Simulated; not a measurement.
Reactions of C4H9Al, SMILES `C=[C](C)[AlH][CH3]`.

Isolated molecules relaxed with PBE0-D4/def2-TZVP; ΔE leaves out vibrations. CCSD(T)/CBS adds triple-zeta CCSD(T) − MP2 to the extrapolated MP2 energy (def2 sets, frozen cores). This one scheme is used for every species. DFT in def2-TZVPP. Triplets are unrestricted, without spin–orbit coupling. For Br, Ge, Se outer-core shells are correlated without core-valence functions, which leaves a few kJ/mol of doubt a bond. Scalar relativity is left out up to krypton. Each species was taken in one conformer, which may not be the lowest.

```tsv
reaction	PBE-D4 (kJ/mol)	PBE0-D4 (kJ/mol)	ωB97X-V (kJ/mol)
`C=[C](C)[AlH][CH3]` + HCl → `[CH3][AlH][Cl]` + `C=CC`	-165	-170	-173
`C=[C](C)[AlH][CH3]` → `CC/C=[CH]/[AlH2]`	37	35	32
`C=[C](C)[AlH][CH3]` + H₂ → `C=[C](C)[AlH2]` + CH₄	-20	-24	-27
`C=[C](C)[AlH][CH3]` + HCl → `C=[C](Cl)[AlH][CH3]` + CH₄	-3	2	2
`C=[C](C)[AlH][CH3]` + `C[SiH2]N` → `[CH3][AlH][NH][SiH2]C` + `C=CC`	-103	-104	-108
`C=[C](C)[AlH][CH3]` + H₂Se → `C=C(C)[SeH]` + `[CH3][AlH2]`	37	39	39
`C=[C](C)[AlH][CH3]` + HBr → `[CH3][AlH][Br]` + `C=CC`	-164	-171	-171
`C=[C](C)[AlH][CH3]` → `C=[C](C)[AlH2]` + `[CH2]` (triplet)	487	478	488
`C=[C](C)[AlH][CH3]` + `[SH][GeH3]` → `[CH3][AlH][S][GeH3]` + `C=CC`	-125	-129	-126
```

Question: Give the CCSD(T)/CBS values in the same order. (Estimate.)

Answer: the program gave: -172, 34, -23, 3, -110, 39, -173, 480, -130 kJ/mol.

Largest T1 diagnostic: 0.011, for `[CH2]` (triplet).

Wall-clock times of runs on species here (2 to 15 atoms): PBE-D4/def2-TZVPP single point (19 runs), 0.1 to 3.2 s each; PBE0-D4/def2-TZVP vibrational analysis (15 runs), 0.15 s to 2.5 min each. They ran on 2 to 4 threads of various AMD EPYC, Arm Neoverse and Intel Xeon processors (where recorded). Some hosts were shared, so the times are rough. The program was a development build.
